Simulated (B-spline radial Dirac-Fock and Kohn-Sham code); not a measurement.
# Electron momentum distribution of No²⁹⁺: Compton profiles

System: nobelium as No²⁹⁺ in the configuration 1s2 2s2 2p6 3s2 3p6 3d10 4s2 4p6 4d10 4f14 5s2 5p6 5d5.

The computed values come from an atomic code on a B-spline grid: the impulse approximation on Dirac-Fock densities. pz is in atomic units of momentum; subshell profiles are per electron, for a selection of subshells; open shells are spread over both j values by their weights.

```csv
pz,J total,J 2s1/2,J 4p3/2,J 4f7/2,J 5d5/2
0,3.837,0.0227,0.0675,0.0389,0.0999
0.4,3.825,0.0227,0.0675,0.0389,0.0999
0.5,3.818,0.0227,0.0675,0.0389,0.0999
0.6,3.810,0.0227,0.0675,0.0389,0.0999
0.8,3.789,0.0227,0.0675,0.0389,0.0999
1,3.761,0.0226,0.0674,0.0389,0.0999
1.2,3.726,0.0226,0.0673,0.0389,0.0998
1.4,3.684,0.0226,0.0672,0.0389,0.0996
1.6,3.634,0.0226,0.0670,0.0389,0.0992
1.8,3.577,0.0225,0.0668,0.0389,0.0986
2,3.513,0.0225,0.0665,0.0389,0.0976
2.5,3.325,0.0224,0.0651,0.0389,0.0931
3,3.107,0.0222,0.0630,0.0389,0.0849
4,2.653,0.0219,0.0562,0.0388,0.0595
5,2.275,0.0215,0.0464,0.0384,0.0328
7,1.778,0.0204,0.0250,0.0356,0.00873
10,1.208,0.0183,0.00771,0.0263,0.00679
15,0.6224,0.0140,0.00526,0.0107,0.00153
20,0.3632,0.00986,0.00298,0.00351,0.000589
30,0.1507,0.00389,0.000442,0.000358,0.000399
40,0.07446,0.00135,0.000368,4.43e-05,0.000136
60,0.02510,0.000526,0.000160,1.35e-06,1.28e-05
100,0.006320,0.000395,1.50e-05,< 1e-6,< 1e-6
```

J(0) = 3.837. The 5p3/2 subshell gives the largest part, 13 %.

Mean momentum ⟨p⟩ by subshell (a.u.): 1s1/2 138, 2s1/2 48.9, 2p1/2 62.8, 2p3/2 46.7, 3s1/2 23.7, 3p1/2 28.1, 3p3/2 23.3, 3d3/2 28.0, 3d5/2 26.7, 4s1/2 12.8, 4p1/2 14.5, 4p3/2 12.6, 4d3/2 14.2, 4d5/2 13.7, 4f5/2 15.2, 4f7/2 15.0, 5s1/2 7.19, 5p1/2 7.82, 5p3/2 7.06, 5d3/2 7.62, 5d5/2 7.41.
